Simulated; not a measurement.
Problem. Species: Fm3+. Configuration: [Rn] 5f11 (the NIST ground configuration). Calculated with a radial shooting solver on a logarithmic mesh with Libxc functionals: Dirac Kohn-Sham, LDA (Slater exchange, Perdew-Wang correlation), spin-unpolarised, spherical densities, finite nucleus; open shells fill j = l - 1/2 first; Fermi nuclear charge, rms radius 5.89 fm (estimated from 0.836 A^(1/3) + 0.57 fm). Some entries of the table are withheld. Estimate them.

orbital,occ.,eigenvalue (eV),<r> (bohr),<1/r> (bohr^-1)
1s1/2,2,-142065.9,0.01202,143.3
2s1/2,2,-27438.53,0.04951,36.99
2p1/2,2,(1),0.03952,37.08
2p3/2,4,(2),0.05090,25.11
3s1/2,2,-7126.675,0.1295,13.31
3p1/2,2,-6726.172,0.1209,13.25
3p3/2,4,-5351.611,0.1412,10.07
3d3/2,4,-4716.913,0.1211,9.976
3d5/2,6,-4452.556,0.1270,9.395
4s1/2,2,-1920.521,0.2794,5.715
4p1/2,2,-1733.305,0.2761,5.614
4p3/2,4,-1359.904,0.3150,4.520
4d3/2,4,-1062.924,0.3085,4.351
4d5/2,6,-996.6074,0.3197,4.145
4f5/2,6,-604.8565,0.3023,3.908
4f7/2,8,-586.4316,0.3076,3.831
5s1/2,2,-464.3278,0.5671,2.601
5p1/2,2,-386.5798,0.5836,2.492
5p3/2,4,-289.1915,0.6654,2.070
5d3/2,4,-175.0660,0.7268,1.852
5d5/2,6,-160.6433,0.7548,1.769
6s1/2,2,-89.0170,(3),1.088
6p1/2,2,-65.4493,1.372,0.9718
6p3/2,4,-49.7025,1.621,0.7952
5f5/2,6,-35.8199,1.050,(4)
5f7/2,5,-33.7336,1.082,(5)

Solution. 
(1) 2p1/2 eigenvalue (eV): -26586.82
(2) 2p3/2 eigenvalue (eV): -20746.81
(3) 6s1/2 <r> (bohr): 1.242
(4) 5f5/2 <1/r> (bohr^-1): 1.266
(5) 5f7/2 <1/r> (bohr^-1): 1.229

The run behind this needed 0.21 s of wall time on one thread (processor not recorded).
